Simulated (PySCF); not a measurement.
Cl2Se, charge +1, doublet, geometry from GFN2-xTB (a state made from the parent by changing its charge; the spin is typed, not shown lowest). Base run: DF-R2SCAN/cc-pVTZ run with PySCF.

Here is a job for PySCF.
```python
from pyscf import gto, scf, dft

mol = gto.M(
    atom='''
Se    0.001260    0.001146    0.645959
Cl    1.045662    1.264667   -0.650246
Cl   -1.048182   -1.266959   -0.641672
''',
    basis='cc-pvtz',
    charge=1,
    spin=1,
    verbose=4,
)

mf = dft.UKS(mol)
mf.xc = 'r2scan'
mf = mf.density_fit(auxbasis='def2-universal-jkfit')
mf.kernel()
```

Variants of this job, named by their change:

| change | ΔE vs base (eV) | <S^2> | SCF cycles | outcome |
|---|---|---|---|---|
| base | 0.00 | 0.754 | 11 | converged |
| reference = restricted open-shell | 0.04 | 0.750 | 11 | converged |
| charge = 3; multiplicity = 2 | 41.60 | 0.771 | 17 | converged |
| charge = 2; multiplicity = 1 | 16.62 | 0.000 | 11 | converged |
| charge = 3; multiplicity = 2; reference = restricted open-shell | - | - | 50 | not converged |
| charge = 2; multiplicity = 3 | 18.15 | 2.014 | 18 | converged |
| charge = 0; multiplicity = 1 | -8.94 | 0.000 | 9 | converged |
| charge = 1; multiplicity = 4 | 4.65 | 3.758 | 17 | converged |
| charge = 1; multiplicity = 6 | 9.50 | 8.761 | 13 | converged |

Open shells are given as the SCF converged; they aren't shown to be the lowest states, and a large step between rows can be another state.

All states are at the same geometry, so the differences are vertical. Another spin state of an ion may lie lower. Anions depend strongly on diffuse functions, and one that lies above the neutral species isn't bound at this level. A row whose <S^2> is well above S(S+1) is a mixture of spin states.
